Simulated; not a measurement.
Values are calculated unless marked as measured or tabulated.
Question: All-electron atom: Am II in [Rn] 5f7 7s1. Level of theory: scalar-relativistic Kohn-Sham, exchange-only LDA, spin-polarised, spherical densities, finite nucleus; open shells are filled with parallel spins first (spin-orbit coupling, left out, can overturn this in heavy ions); Fermi nuclear charge, rms radius 5.9048 fm (a radial shooting solver on a logarithmic mesh with Libxc functionals). Some entries of the table are withheld. Estimate them.

orbital,occ.,eigenvalue (eV),<r> (bohr)
1s up,1,-125310.9,0.01302
1s down,1,-125310.9,0.01302
2s up,1,-23727.42,0.05463
2s down,1,-23727.38,0.05463
2p up,3,-19508.37,0.05133
2p down,3,-19508.34,0.05133
3s up,1,-6055.089,0.1410
3s down,1,-6054.373,0.1410
3p up,3,-4892.482,0.1459
3p down,3,-4891.740,0.1459
3d up,5,-3928.040,0.1329
3d down,5,-3927.441,0.1329
4s up,1,-1572.887,0.3043
4s down,1,-1572.346,0.3043
4p up,3,-1193.332,0.3291
4p down,3,-1192.827,0.3291
4d up,5,-827.2237,0.3408
4d down,5,-826.6665,0.3407
4f up,7,-445.2747,0.3340
4f down,7,-444.4968,0.3339
5s up,1,-357.8162,0.6268
5s down,1,-355.2334,0.6251
5p up,3,-238.4031,0.7076
5p down,3,-235.1101,0.7052
5d up,5,-117.2215,0.8263
5d down,5,-113.2381,0.8230
6s up,1,-57.3399,1.383
6s down,1,-53.1410,1.395
6p up,3,-29.2584,1.736
6p down,3,-25.8344,1.765
7s up,1,(1),(2)
5f up,7,-9.0093,1.339
7s down,0,(3),(4)
5f down,0,-4.8922,1.409

Answer: 
(1) 7s up eigenvalue (eV): -9.1113
(2) 7s up <r> (bohr): 3.694
(3) 7s down eigenvalue (eV): -6.8055
(4) 7s down <r> (bohr): 3.834

Timing: the run behind this took 0.44 s of wall time on one thread (processor not recorded).
